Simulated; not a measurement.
Reactions of AlBH₄S₂ (`[AlH2][S]BS`).

Program: an electronic-structure code. Geometries: PBE0-D4/def2-TZVP. ΔE: electronic, gas phase. CCSD(T)/CBS is the MP2 limit (def2-TZVPP, def2-QZVPP) plus CCSD(T) − MP2 in def2-TZVPP, frozen cores. This one scheme is used for every species. Functionals use def2-TZVPP. def2 core potentials past Kr. For Te outer-core shells are correlated without core-valence functions, which leaves a few kJ/mol of doubt a bond. One conformer a species, not always the lowest. Close contacts that the SMILES don't draw, and that count in the energies: S···Al 2.50 Å in `[AlH2][O]CS[SiH3]`.

```
                                                           reaction  CCSD(T)/CBS(def2) (kJ/mol)
                           `[AlH2][S]BS` + H₂ → `BS` + `[AlH2][SH]`                          39
                      `[AlH2][S]BS` + CH₃OH → `COBS` + `[AlH2][SH]`                         -67
                       `[AlH2][S]BS` + CH₃OH → `C[O][AlH2]` + `SBS`                           ?
`[AlH2][S]BS` + `OC[SiH2][SiH3]` → `[AlH2][O]C[SiH2][SiH3]` + `SBS`                           ?
          `[AlH2][S]BS` + `OCS[SiH3]` → `[AlH2][O]CS[SiH3]` + `SBS`                         -55
                     `[AlH2][S]BS` + `CCC` → `CCCBS` + `[AlH2][SH]`                          58
  `[AlH2][S]BS` + `O[SiH2][AlH2]` → `[AlH2][O][SiH2][AlH2]` + `SBS`                         -56
       `[AlH2][S]BS` + `N[SiH](O)F` → `O[SiH](F)NBS` + `[AlH2][SH]`                         -47
                  `[AlH2][S]BS` + `CC=N` → `C[C](=N)[AlH2]` + `SBS`                         118
                 `[AlH2][S]BS` + `CB[TeH]` → `CB[Te][AlH2]` + `SBS`                           ?
```

**Question.** Fill in the missing values. (An estimate is asked.)

**Answer.** Computed: `[AlH2][S]BS` + CH₃OH → `C[O][AlH2]` + `SBS`: -32.1 kJ/mol; `[AlH2][S]BS` + `OC[SiH2][SiH3]` → `[AlH2][O]C[SiH2][SiH3]` + `SBS`: -35.4 kJ/mol; `[AlH2][S]BS` + `CB[TeH]` → `CB[Te][AlH2]` + `SBS`: -4.3 kJ/mol.

Largest T1 diagnostic: 0.015, for `BS`.

Wall times of runs on species here (2 to 14 atoms): PBE0-D4/def2-TZVPP single point (22 runs), 0.05 to 4.9 s each; MP2/def2-QZVPP single point (17 runs), 4.7 to 37 s each; PBE0-D4/def2-TZVP relaxation (22 runs), 0.15 s to 2 min each; PBE0-D4/def2-TZVP vibrational analysis (18 runs), 0.15 s to 3 min each. They ran on 2 to 4 threads of various AMD EPYC, Arm Neoverse and Intel Xeon processors (where recorded). Some hosts were shared, and the program was a development build.
